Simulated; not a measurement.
Correlation energies from several functionals, in hartree. Species: Zn+ [Ar] 3d10 4s1; Lr3+ [Rn] 5f14; Bi [Hg] 6p3; Sb [Kr] 4d10 5s2 5p3; Be2+ [He]. All-electron calculation, non-relativistic Kohn-Sham, exchange-only B88, spin-polarised, spherical densities, point nucleus. Program: a radial shooting solver on a logarithmic mesh with Libxc functionals. Every spin shell is full or empty, so the densities are truly spherical. Functionals are evaluated on that one density, not self-consistently.

functional,Zn+,Lr3+,Bi,Sb,Be2+
PW92,-2.6056,-10.978,-8.6250,-4.8313,-0.15010
VWN5,-2.6182,-11.021,-8.6602,-4.8528,-0.15089
PZ,-2.6007,-10.992,-8.6312,-4.8282,-0.14937
Wigner,-1.5230,-5.4639,-4.4144,-2.6476,-0.10422
Chachiyo,-2.5656,-10.870,-8.5306,-4.7668,-0.14686
PBEsol,-1.5745,-7.3601,-5.6943,-3.0559,-0.058135
LYP,-1.3961,-5.6293,-4.4747,-2.5527,-0.049236
P86,-1.5588,-7.3986,-5.7191,-3.0629,-0.048034
PW91,-1.4928,-7.0783,-5.4574,-2.9167,-0.053025
AM05,-2.4006,-10.406,-8.1337,-4.5032,-0.13078
revTPSS,-1.3974,-6.6582,-5.1275,-2.7335,-0.049111
r2SCAN,-1.3983,-6.6779,-5.1383,-2.7152,-0.041504
B95,-1.6453,-8.2972,-6.3061,-3.2810,-0.055724
Tao-Mo,-1.3102,-6.5017,-4.9732,-2.6064,-0.031624

Run times: 5 timed runs behind this took 0.1 to 0.48 s of wall time each (median 0.31 s), on one thread (processor not recorded).
